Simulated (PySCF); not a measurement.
NICS in isomers of C7H11PS.

NICS = −σ at a ghost point: NICS(0) at the centroid of the ring atoms, NICS(1) 1 Å to either side along the normal of their mean plane, zz for the tensor component along that normal. Level: GIAO PBE0/pcSseg-1 (PySCF, non-relativistic, gas phase) on the GFN2-xTB geometries, one conformer each. Atom numbers follow the mapped SMILES.

Question: Order these rings by mean NICS(1)zz, lowest (most negative) first (ppm).
A. ring C3–C4–C5 in `[S:1]=[P@:2]1([CH:3]2[CH2:4][CH2:5]2)[CH:6]=[CH:7][CH2:8][CH2:9]1`
B. ring C5–C6–C7–S8–C9 in `[CH3:1][CH2:2][P:3]([CH3:4])[c:5]1[cH:6][cH:7][s:8][cH:9]1`
C. ring C5–P6–C7–C8–S9 in `[CH3:1][C:2]([CH3:3])([CH3:4])[c:5]1[p:6][cH:7][cH:8][s:9]1`
D. ring C2–P3–C4–C5–S9 in `[CH3:1][c:2]1[p:3][cH:4][c:5]([CH:6]([CH3:7])[CH3:8])[s:9]1`
E. ring C3–C4–P6 in `[CH2:1]=[CH:2][C:3]1=[C:4]([CH3:5])[P:6]1[CH2:7][S:8][CH3:9]`
F. ring C3–C4–P5 in `[CH2:1]=[CH:2][C:3]1=[CH:4][P@:5]1(=[S:6])[CH2:7][CH2:8][CH3:9]`

Answer: B (-27.3), A (-26.0), C (-24.2), D (-21.5), E (-19.4), F (-11.0).

```tsv
SMILES	ring	NICS(0)	NICS(1)	NICS(1)zz	HOMA	rms pucker (Å)	ring atoms with four or more neighbours
CCP(C)c1ccsc1	5-membered ring with S; formal bonds all aromatic	-12.1	-11.4	-27.3	0.77	0.00	0
S=[P@]1(C2CC2)C=CCC1	3-membered carbocycle; formal bonds all single	-45.6	-9.9	-26.0	–	0.00	3
CC(C)(C)c1pccs1	5-membered ring with P and S; formal bonds all aromatic	-10.9	-10.9	-24.2	0.72	0.00	0
Cc1pcc(C(C)C)s1	5-membered ring with P and S; formal bonds all aromatic	-10.0	-10.1	-21.5	0.72	0.00	0
C=CC1=C(C)P1CSC	3-membered ring with P; formal bonds 1 double, 2 single	-29.0	-9.5	-19.4	-1.00	0.00	0
C=CC1=C[P@]1(=S)CCC	3-membered ring with P; formal bonds 1 double, 2 single	-17.7	-7.4	-11.0	–	0.00	1
```

NICS(0) gives another order. The isotropic NICS(1) gives another order. Over the 4 rings with a HOMA value its correlation coefficient with NICS(1)zz is -0.74. HOMA uses Krygowski's 1993 parameters; it is left out where a ring has a four-coordinate atom, a triple bond, no multiple bond or a kind of bond without parameters. NICS(1) and NICS(1)zz are means over the two faces.

Run times: 6 timed runs behind this (PBE0/pcSseg-1 NMR shielding; inputs of 20 atoms) took 37 s to 2.7 min of wall time each (median 97 s), on one thread of Arm Neoverse V1 or Arm Neoverse V2 (where recorded). Some machines were shared with other jobs.
